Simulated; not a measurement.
A set of 12 reactions (ligand exchange), with CCSD(T)/CBS values in kJ/mol:

```
                                                                   reaction      ΔE
                                        `OB[SiH3]` + PH₃ → `[SiH3]P` + `BO`   -43.2
 `N[SiH2][Ga]([F])[SiH3]` + `[SiH3]S` → `N[SiH2]S[SiH3]` + `[F][GaH][SiH3]`   -64.9
          `BC(F)([SiH3])[SiH3]` + `NB(N)O` → `NB(N)O[SiH3]` + `BC(F)[SiH3]`   -86.7
            `F[SiH2]S[SiH2]Cl` + `C=C(S)S` → `C=C(S)S[SiH2]F` + `S[SiH2]Cl`     5.7
                    `NB(O)[SiH2]F` + `B[SiH2]O` → `B[SiH2]O[SiH2]F` + `NBO`  -159.0
`C/C([SiH3])=N\[SiH3]` + `N[SiH](O)S` → `N[SiH](O)S[SiH3]` + `C/C=N\[SiH3]`   -80.9
    `[SiH3]N[CH2][GeH3]` + `OC(O)(O)O` → `OC(O)(O)O[SiH3]` + `N[CH2][GeH3]`   -35.6
                               `CO[SiH](Cl)Cl` + NH₃ → `CO[SiH](N)Cl` + HCl    40.3
                        `O=[CH][SnH2][OH]` + HCl → `[OH][SnH2][Cl]` + `C=O`  -124.3
                                  `CB[SiH2]SC` + `BS` → `BSBC` + `CS[SiH3]`   -86.4
                    `O[SiH2][S][GeH3]` + CH₃SH → `CS[SiH2]O` + `[SH][GeH3]`     4.8
                                        `OB(F)F` + CH₃NH₂ → `CNB(F)F` + H₂O     5.3
```

Isolated molecules relaxed with PBE0-D4/def2-TZVP; ΔE leaves out vibrations. CCSD(T)/CBS adds triple-zeta CCSD(T) − MP2 to the extrapolated MP2 energy (def2 sets, frozen cores). This one scheme is used for every species. Double bonds are as drawn, so ΔE can hold a change between cis and trans. DFT in def2-TZVPP. B3LYP here is the variant with VWN-RPA as its local correlation; programs differ in this. def2 core potentials past Kr. For Ga, Ge, Sn outer-core shells are correlated without core-valence functions, which leaves a few kJ/mol of doubt a bond. Scalar relativity is left out up to krypton. One conformer a species, not always the lowest.

Q: Give the mean, mean absolute and largest difference (level minus CCSD(T)/CBS, kJ/mol) for: PBE-D4, PBE0-D4, ωB97M-V, B2PLYP, PBE, r2SCAN, PBE0, B3LYP, HF/def2-TZVPP, SCS-MP2/def2-TZVPP, CCSD/def2-TZVPP, MP2/def2-QZVPP, MP2/CBS(def2), CCSD/CBS(def2). (Estimate.)

A: The calculation gave: 
```csv
level,mean,mean absolute,largest
PBE-D4,7.2,7.7,27.5
PBE0-D4,3.6,4.1,16.5
ωB97M-V,0.1,1.0,-3.5
B2PLYP,-0.4,2.3,-7.5
PBE,7.4,8.1,28.4
r2SCAN,1.7,2.4,7.5
PBE0,3.6,4.2,17.4
B3LYP,1.4,4.0,11.0
HF/def2-TZVPP,-7.7,10.0,-26.8
SCS-MP2/def2-TZVPP,-2.4,3.1,-8.3
CCSD/def2-TZVPP,0.0,2.4,-5.0
MP2/def2-QZVPP,-3.1,3.8,-10.2
MP2/CBS(def2),-3.3,4.4,-10.6
CCSD/CBS(def2),-1.0,1.4,-3.9
```

The largest T1 diagnostic in the set is 0.016, for `O=[CH][SnH2][OH]` (customary mark 0.02).

CCSD(T)/CBS is a level of theory with its own doubt, and the functionals carry their triple-zeta basis error, so these figures describe this set and don't rank the functionals.

Wall-clock times of runs on species here (2 to 14 atoms): PBE-D4/def2-TZVPP single point (47 runs), 0.25 to 7.5 s each on 2 to 4 threads, plus one NVIDIA H100 GPU for one of the runs; B97M-V/def2-TZVPP single point (37 runs), 0.55 to 14 s each on 2 to 4 threads; wB97M-V/def2-TZVPP single point (47 runs), 0.55 to 21 s each on 2 to 4 threads, plus one NVIDIA H100 GPU for one of the runs; MP2/def2-QZVPP single point (36 runs), 3.7 to 45 s each on 2 to 4 threads, plus one NVIDIA H100 GPU for 2 of the runs; PBE0-D4/def2-TZVP relaxation (47 runs), 0.65 to 97 s each on 2 to 4 threads, plus one NVIDIA H100 GPU for 2 of the runs; PBE0-D4/def2-TZVP vibrational analysis (37 runs), 0.8 s to 4.3 min each on 2 to 4 threads. They ran on various AMD EPYC, Arm Neoverse and Intel Xeon processors (where recorded). Some hosts and some GPUs were shared with other jobs. The program was a development build.
